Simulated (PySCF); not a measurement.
Gas-phase reaction: 3 InCH₃ + 2 CH₃ ⇌ 3 InH₃ + C₅H₆ (cyclopentadiene)

Computed with PySCF (xtb for GFN2) and rigid-rotor harmonic-oscillator thermochemistry at 1 bar. † marks an energy on the PBE0/def2-TZVP geometry and frequencies; other levels use their own. Open shells (unrestricted): CH₃ (multiplicity 2); the rest are closed-shell singlets. GFN2 has no spin-polarisation term. In: scalar-relativistic def2 core potential, no spin-orbit coupling. InCH₃, InH₃: computed as isolated molecules; such fragments, hydroxides, amides, oligomers or adducts are transient or little studied in the gas. The harmonic model lacks anharmonicity and excited electronic states, which grow with temperature; levels with a mode under 35 cm⁻¹ are left out. Warning, point group unlike the PBE0 one: C₅H₆ (cyclopentadiene) (GFN2-xTB).

| level | ΔE electronic, kJ | ΔH°(298 K), kJ | ΔS°(298 K), J/K | ΔG°(600 K), kJ |
|---|---|---|---|---|
| GFN2-xTB | -136 | -201 | -209 | -76 |
| HF/def2-TZVP† | 124 | 69 | -207 | 194 |
| PBE/def2-SVP | -2 | -58 | -209 | 68 |
| PBE0/def2-QZVP† | 28 | -27 | -207 | 98 |
| PBE0/def2-SVP† | -1 | -55 | -207 | 70 |
| ωB97M-V/def2-TZVP† | -23 | -77 | -207 | 47 |
ΔH° is lowest at GFN2-xTB and highest at HF/def2-TZVP†. No reference value is set beside these.
